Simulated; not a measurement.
Results of a calculation; reference values are marked as such.
Np+, configuration [Rn] 5f4 6d2 (not the ground configuration).

Code: a radial shooting solver on a logarithmic mesh with Libxc functionals. Model: non-relativistic Kohn-Sham, LDA (Slater exchange, Perdew-Wang correlation), spin-unpolarised, spherical densities, point nucleus; relativity is left out, which matters for an element this heavy.

Energy parts (eV):
part                       energy
total                  -716345.58
kinetic                 716148.59
electron-nucleus      -1699187.50
Hartree                 278464.79
exchange-correlation    -11771.46

Orbitals (lengths in bohr, moments of r in powers of bohr; r(max) is where P^2 peaks):
| orbital | occ. | eigenvalue (eV) | r(max) | <r^4> | <1/r> |
|---|---|---|---|---|---|
| 1s | 2 | -102680.8 | 0.01080 | 3.143e-07 | 92.40 |
| 2s | 2 | -17850.84 | 0.05843 | 0.00004909 | 21.92 |
| 2p | 6 | -17281.03 | 0.04519 | 0.00003039 | 21.97 |
| 3s | 2 | -4515.793 | 0.1578 | 0.001575 | 8.636 |
| 3p | 6 | -4235.581 | 0.1478 | 0.001364 | 8.605 |
| 3d | 10 | -3710.407 | 0.1151 | 0.0008684 | 8.558 |
| 4s | 2 | -1146.400 | 0.3439 | 0.03035 | 3.916 |
| 4p | 6 | -1016.647 | 0.3404 | 0.03114 | 3.842 |
| 4d | 10 | -774.1628 | 0.3276 | 0.03222 | 3.694 |
| 4f | 14 | -437.7022 | 0.2771 | 0.03256 | 3.461 |
| 5s | 2 | -253.2155 | 0.7051 | 0.5297 | 1.827 |
| 5p | 6 | -202.6500 | 0.7263 | 0.6411 | 1.738 |
| 5d | 10 | -114.1173 | 0.7797 | 1.052 | 1.536 |
| 5f | 4 | -14.7375 | 0.9636 | 7.623 | 1.055 |
| 6s | 2 | -40.5672 | 1.511 | 13.78 | 0.7775 |
| 6p | 6 | -26.5451 | 1.659 | 23.68 | 0.6839 |
| 6d | 2 | -7.7158 | 2.270 | 163.8 | 0.4441 |

The highest occupied level is 6d at -7.716 eV. Summed over all electrons, <r^2> = 75.58 bohr^2, which gives a Langevin (diamagnetic) susceptibility term of -59.9 x 10^-6 cm^3/mol.

The run behind this needed 0.15 s of wall time on one thread (processor not recorded).
